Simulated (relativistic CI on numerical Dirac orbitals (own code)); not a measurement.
Forbidden lines of Cn XX

Calculated at this level of theory: Dirac-Coulomb-Breit CI, orbitals from a KLI potential per configuration, a model potential for QED, unscaled Slater integrals (own radial code, finite nucleus).

CI space (outside the closed core [Xe] 4f14 5d10 6p6): 5f7 6s2, 5f9, 5f8 6s, 5f6 6s2 7s, 5f5 6s2 7s2, 5f7 7s2. Levels of other configurations are missing.

```tsv
λ vac (Å)	Lower	Upper	Type	A (s⁻¹)	log gf
887.64	5f7 6s2 6P°_7/2 [1]	5f7 6s2 6P°_5/2 [21]	M1	7.06e+02	-6.30
944.33	5f7 6s2 6P°_7/2 [1]	5f7 6s2 6D°_9/2 [18]	M1	2.43e+02	-6.49
1103.5	5f7 6s2 6P°_7/2 [1]	5f7 6s2 4D°_7/2 [12]	M1	8.40e+02	-5.91
1223.1	5f7 6s2 6P°_7/2 [1]	5f7 6s2 6F°_9/2 [10]	M1	3.47e+02	-6.11
1295.8	5f7 6s2 8S°_7/2 [2]	5f7 6s2 6P°_5/2 [21]	M1	3.97e+03	-5.22
1420.2	5f7 6s2 8S°_7/2 [2]	5f7 6s2 6D°_9/2 [18]	M1	1.21e+03	-5.44
1464.0	5f7 6s2 8S°_7/2 [2]	5f7 6s2 4G°_7/2 [17]	M1	2.90e+02	-6.13
1643.2	5f7 6s2 6P°_7/2 [1]	5f7 6s2 4H°_9/2 [4]	M1	2.11e+03	-5.07
1691.3	5f7 6s2 6P°_7/2 [1]	5f7 6s2 4D°_5/2 [3]	M1	5.55e+03	-4.85
1765.4	5f7 6s2 8S°_7/2 [2]	5f7 6s2 6D°_5/2 [13]	M1	7.58e+02	-5.67
1768.6	5f7 6s2 4D°_5/2 [3]	5f7 6s2 6D°_7/2 [23]	M1	2.25e+02	-6.07
1813.8	5f7 6s2 8S°_7/2 [2]	5f7 6s2 4D°_7/2 [12]	M1	5.00e+03	-4.70
1824.4	5f7 6s2 4H°_9/2 [4]	5f7 6s2 6D°_7/2 [23]	M1	8.17e+02	-5.49
1861.8	5f7 6s2 4H°_9/2 [4]	5f7 6s2 6I°_11/2 [22]	M1	1.91e+03	-4.92
1868.0	5f7 6s2 4D°_5/2 [3]	5f7 6s2 6P°_5/2 [21]	M1	3.08e+03	-5.01
2185.0	5f7 6s2 4H°_7/2 [6]	5f7 6s2 6D°_7/2 [23]	M1	3.50e+03	-4.70
2220.3	5f7 6s2 4H°_9/2 [4]	5f7 6s2 6D°_9/2 [18]	M1	1.66e+03	-4.91
2271.2	5f7 6s2 4D°_5/2 [3]	5f7 6s2 4D°_3/2 [16]	M1	5.35e+02	-5.78
2300.3	5f7 6s2 4K°_17/2 [5]	5f7 6s2 6I°_17/2 [20]	M1	2.85e+03	-4.39
2338.7	5f7 6s2 4H°_7/2 [6]	5f7 6s2 6P°_5/2 [21]	M1	5.34e+02	-5.58
2737.9	5f7 6s2 4H°_13/2 [9]	5f7 6s2 6I°_11/2 [22]	M1	6.02e+02	-5.09
2778.1	5f7 6s2 4H°_7/2 [6]	5f7 6s2 6D°_9/2 [18]	M1	5.26e+02	-5.22
2818.1	5f7 6s2 6P°_7/2 [1]	5f7 6s2 8S°_7/2 [2]	M1	2.49e+03	-4.62
2905.7	5f7 6s2 8S°_7/2 [2]	5f7 6s2 4H°_7/2 [6]	M1	1.88e+03	-4.72
2949.2	5f7 6s2 6F°_9/2 [10]	5f7 6s2 6D°_7/2 [23]	M1	3.92e+02	-5.39
2950.6	5f7 6s2 4H°_7/2 [6]	5f7 6s2 4G°_7/2 [17]	M1	4.12e+02	-5.37
3030.1	5f7 6s2 4D°_5/2 [3]	5f7 6s2 6D°_5/2 [13]	M1	6.27e+02	-5.29
3048.0	5f7 6s2 6F°_9/2 [10]	5f7 6s2 6I°_11/2 [22]	M1	3.69e+02	-5.21
3168.1	5f7 6s2 6I°_11/2 [7]	5f7 6s2 6D°_9/2 [18]	M1	3.51e+02	-5.28
3941.5	5f7 6s2 8S°_7/2 [2]	5f7 6s2 4H°_9/2 [4]	M1	3.07e+02	-5.15
```

Terms are leading LS components. Brackets give the number of a level in order of energy, since labels repeat. The list gives strong lines, with weight on those to low levels, among the lowest 200 of 2202 levels, so that lines to higher ones, which can be the strongest, are missing. Levels whose partners in the same complex of configurations lie outside the list can be far off, and so can their lines. Rates are taken at the computed energies, electric ones in the length gauge.

At this charge energies of transitions that change n are usually good to better than 1 %, and those within a shell (Δn = 0) to a few per cent. Terms inside the open d or f shell come out 10 to 20 % too wide with unscaled integrals.

Task: From the table, what is the radiative lifetime of 5f7 6s2 6D°_9/2?

Result: The listed rates from this level add up to about 3.98e+03 s⁻¹, 99 % of its decay; with all channels τ = 2.49e-04 s.

LS names give the leading component of a level, which can be under half, so a name can repeat, a term be missing and a line seem to break the LS rules.

Time and hardware: the run behind this needed 1.1 s of wall time on one thread (processor not recorded).
